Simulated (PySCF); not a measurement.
## Substituent effects on chemical shifts

Parent skeleton `[CH3:1][S:2][SiH2:3][SiH2:4][SiH3:5]`; one hydrogen on atom 1 is replaced by X. Hydrogens on one atom are averaged.

Level of theory: shielding tensors at PBE0/pcSseg-1 (GIAO), GFN2-xTB structure, in PySCF 2.14.0 with density-fitted response routines (isolated molecule, a single conformation, equivalent nuclei averaged, non-relativistic Hamiltonian).

References, each an isolated molecule treated in the same way: TMS for $^{13}$C and $^{29}$Si and $^{1}$H; $^{33}$S against CS2.

Parent (X = H): C1 15.6, S2 -215.2, Si3 -46.4, Si4 -137.5, Si5 -116.4, H(C1) 2.03, H(Si3) 4.78, H(Si4) 3.38, H(Si5) 3.56 ppm. Effects are Δδ = δ(X) − δ(H), positive for deshielding.

(1) Give Δδ (ppm) for X = CHF2, cPr, CH2SiH3, C2H5, CF3, CHO, SCF3, SOCH3, OCH3.

(2) Which position responds most, and to which substituents?

Results:

(1) 
```csv
X,SMILES,C1,S2,Si3,Si4,Si5,H(C1),H(Si3),H(Si4),H(Si5)
CHF2,FC(F)CS[SiH2][SiH2][SiH3],+26.6,+19.7,+2.1,+7.4,+1.8,+0.84,+0.03,+0.13,+0.09
cPr,[SiH3][SiH2][SiH2]SCC1CC1,+28.5,+59.2,-8.5,+9.6,-1.0,+0.52,-0.01,+0.11,-0.06
CH2SiH3,[SiH3]CCS[SiH2][SiH2][SiH3],+21.9,+55.8,-4.0,+6.3,+1.2,+0.51,-0.03,+0.06,+0.04
C2H5,CCCS[SiH2][SiH2][SiH3],+26.6,+21.2,-2.0,+6.1,-5.6,+0.64,-0.11,+0.09,-0.15
CF3,FC(F)(F)CS[SiH2][SiH2][SiH3],+26.6,+24.6,+10.1,+8.4,+1.1,+1.05,+0.16,+0.10,+0.06
CHO,O=CCS[SiH2][SiH2][SiH3],+28.9,+22.1,+1.7,+9.3,-1.7,+0.97,-0.42,+0.13,-0.05
SCF3,FC(F)(F)SCS[SiH2][SiH2][SiH3],+31.6,+85.7,-1.4,+7.0,+1.4,+2.19,+0.13,+0.12,+0.07
SOCH3,C[S@](=O)CS[SiH2][SiH2][SiH3],+51.9,+66.8,+7.4,+22.8,+8.3,+1.75,+0.17,+0.14,-0.04
OCH3,COCS[SiH2][SiH2][SiH3],+56.9,+74.2,-15.2,+19.4,+3.8,+2.39,-0.17,+0.09,-0.05
```

(2) S2: from +19.7 ppm with CHF2 to +85.7 ppm with SCF3.

Cost: 10 timed runs behind this (PBE0/pcSseg-1 NMR shielding; inputs of 15 to 22 atoms) took 35 s to 1.9 min of wall time each (median 81 s), on one thread of Arm Neoverse N1. The hosts were shared, so the times are rough.
